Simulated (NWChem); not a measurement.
Species: AlNH5O2F; SMILES of its parts N.[Al]([OH])([F])[OH]

```xyz
10

Al     0.0422     0.1428    -0.2051
F      1.4195     1.0347     0.2350
O     -1.4418     1.0449    -0.2850
H     -1.4091     2.0087    -0.3785
O      0.2706    -1.2422    -1.2309
H      0.3923    -1.1398    -2.1861
N     -0.2751    -0.9822     1.4418
H     -1.2105    -0.7950     1.8276
H      0.4242    -0.8207     2.1785
H     -0.2248    -1.9676     1.1449
```
Atoms are numbered in this order, from 1.

Program: NWChem. Medium grid unless said otherwise, to which SCAN and Minnesota functionals are sensitive. Geometry: optimised at PBE-D3(BJ)/def2-SVP. Hybrids' shares of exact exchange are those that their runs print; pure functionals count as 0. The functionals differ in more than this share.

```
row                 share of exact exchange  highest occupied level (eV)
------------------  -----------------------  ---------------------------
PBE/def2-SVP                           0.00                        -5.80
HCTH/407/def2-SVP                      0.00                        -6.02
B3LYP/def2-SVP                         0.20                        -7.28
M06/def2-SVP                           0.27                     withheld
MN15/def2-SVP                          0.44                        -8.48
BHandHLYP/def2-SVP                     0.50                        -9.35
```

### Question
Fit a straight line of the last column on the one before it, predict the withheld value, and compare with the run.

### Answer

1. Means of the 5 shown rows: x = 0.228, y = -7.386. Slope Σ(x − x̄)(y − ȳ)/Σ(x − x̄)² = -1.442/0.2237 = -6.447; intercept -5.916.
2. The shown rows scatter about the line by 0.172 (root mean square); the largest residual is +0.27, at MN15/def2-SVP.
3. At x = 0.27 (M06/def2-SVP; inside the shown range) the line gives -7.66.
4. The run gives -7.74, -0.08 from the line, 0.5 times the scatter.
